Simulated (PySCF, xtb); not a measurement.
CH₁₁N₃Si₂, SMILES [Si@@H]([SiH2]N)(CN)N.

GFN2-xTB (xtb 6.7.1) at its own geometry gives an orbital gap of 4.46 eV and a dipole moment of 1.92 D.

Coordinates come from a ωB97X-D3(BJ)/def2-SVP optimisation. The structure was generated by enumeration; whether it is a known compound was not checked. Other conformers were not sampled.

What does r2SCAN/def2-TZVP (PySCF) give? (An estimate is asked for; the answer gives what the named calculation found.)

gap 4.88 eV (levels -5.53 and -0.65 eV), dipole 2.05 D.
